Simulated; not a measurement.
Species: the technetium ion Tc3+. Configuration: [Kr] 4d(up 4, down 0). Calculated with a radial shooting solver on a logarithmic mesh with Libxc functionals: scalar-relativistic Kohn-Sham, SCAN, spin-polarised, spherical densities, finite nucleus; meta-GGA in the generalised Kohn-Sham scheme; Fermi nuclear charge, rms radius 4.4112 fm.

Normalised radial functions P(r) = r R(r), r in bohr:

r,3d down,4p up
0.001523,0.0000,0.0011
0.001999,0.0000,0.0018
0.002603,0.0000,0.0029
0.003389,0.0001,0.0047
0.004413,0.0002,0.0076
0.005793,0.0004,0.0124
0.007543,0.0008,0.0197
0.009822,0.0017,0.0310
0.01279,0.0035,0.0484
0.01679,0.0075,0.0750
0.02186,0.0152,0.1120
0.02846,0.0304,0.1617
0.03736,0.0604,0.2251
0.04865,0.1141,0.2910
0.06335,0.2071,0.3435
0.08249,0.3579,0.3525
0.1083,0.5887,0.2768
0.141,0.8835,0.0939
0.1836,1.2118,-0.1786
0.239,1.4868,-0.4452
0.3138,1.6018,-0.5529
0.4086,1.4712,-0.3624
0.532,1.1244,0.1064
0.6927,0.6916,0.6578
0.9093,0.3187,1.0205
1.184,0.1103,1.0070
1.542,0.0256,0.7102
2.024,0.0034,0.3483
2.635,0.0003,0.1192
3.431,0.0000,0.0252
4.468,0.0000,0.0029

3d down: eigenvalue -282.88 eV, 0 radial nodes, <r> = 0.399 bohr, 90 % of the charge inside 0.635 bohr. 4p up: eigenvalue -78.326 eV, 2 radial nodes at r = 0.156, 0.506 bohr, <r> = 1.16 bohr, 90 % of the charge inside 1.71 bohr.

Empty levels of this run are not shown, since the potential may be unsettled where no density lies.

Cost: the run behind this took 0.19 s (wall time) on one thread (processor not recorded).
